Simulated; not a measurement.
`CB[SiH2]O` + `OC=S` → `O[SiH2]OC=S` + `BC`  (cleavage of the Si–B bond)

Program: an electronic-structure code. Geometries: PBE0-D4/def2-TZVP. ΔE: electronic, gas phase. CBS: MP2 limit from def2 TZ/QZ plus the TZ coupled-cluster correction, frozen cores. This one scheme is used for every species. DFT in def2-TZVPP. B3LYP here is the variant with VWN-RPA as its local correlation; programs differ in this. HSE06 is defined as in plane-wave codes. One conformer a species, not always the lowest.

```
             level  ΔE (kJ/mol)  difference from CCSD(T)/CBS
       LDA (SPW92)       -105.7                         23.1
            PBE-D4       -103.5                         25.3
      CAM-B3LYP-D4       -133.0                         -4.2
           ωB97M-V       -129.1                         -0.3
            r2SCAN       -120.8                          8.0
             B3LYP       -126.4                          2.4
           r2SCANh       -122.7                          6.1
             HSE06       -111.7                         17.1
RPA@PBE/def2-TZVPP       -127.3                          1.5
       HF/def2-SVP       -136.2                         -7.4
  CCSD(T)/def2-SVP       -119.9                          8.9
   CCSD/def2-TZVPP       -131.1                         -2.3
CCSD(T)/def2-TZVPP       -129.2                         -0.4
     HF/def2-QZVPP       -151.2                        -22.4
    MP2/def2-QZVPP       -138.2                         -9.4
SCS-MP2/def2-QZVPP       -139.4                        -10.6
       CCSD(T)/CBS       -128.8                            0
```

Largest T1 diagnostic among the species: 0.018.

From PBE to PBE0 (25 % exact exchange), in def2-TZVPP and without D4, ΔE moves by −8.8 kJ/mol. Leaving LDA and LC-ωPBE aside and taking each functional with its dispersion term where it has one, the values, not all of them listed here, spread over 34.4 kJ/mol, from BHLYP-D4 to PBE-D4.

CCSD(T)/CBS has its own doubt, a few kJ/mol and more with outer-core shells, so smaller differences from it don't rank the levels.

Wall times of runs on species here (5 to 11 atoms): PBE-D4/def2-TZVPP single point (4 runs), 1.3 to 3 s each; BHLYP-D4/def2-TZVPP single point (4 runs), 1.4 to 3.2 s each; CAM-B3LYP-D4/def2-TZVPP single point (4 runs), 1.6 to 3.7 s each; wB97M-V/def2-TZVPP single point (4 runs), 3.8 to 13 s each; MP2/def2-QZVPP single point (2 runs), 17 to 28 s each; PBE0-D4/def2-TZVP vibrational analysis (4 runs), 22 s to 2.7 min each. They ran on 2 to 4 threads of Arm Neoverse V2 or Intel Xeon Platinum 8259CL (where recorded). Some hosts were shared with other jobs. The program was a development build.
